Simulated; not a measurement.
Question: Successive ionisation energies (eV) of one element, from differences of total energies of ions in their ground configurations, starting at charge 0: 4.033, 22.360, 32.094, 42.397, 53.181, 64.379, 75.952, 109.38, 123.48, 182.01, 203.95, 226.43, 249.43, 272.93, 296.89, 321.31, 346.16, 371.42, 397.08, 528.25, 557.47, 586.99. Method: Dirac Kohn-Sham, PBE, spin-unpolarised, spherical densities, point nucleus; open shells are shared between the two j in proportion to 2j + 1; computed with a radial shooting solver on a logarithmic mesh with Libxc functionals. Which element is it?

Answer: Francium (Z = 87). The first species listed is Fr in [Rn] 7s1, the last Fr21+ in [Kr] 4d10 4f14 5s2 5p4.

Time and hardware: 23 timed runs behind this took 0.14 to 0.19 s of wall time each (median 0.16 s), on one thread (processor not recorded).
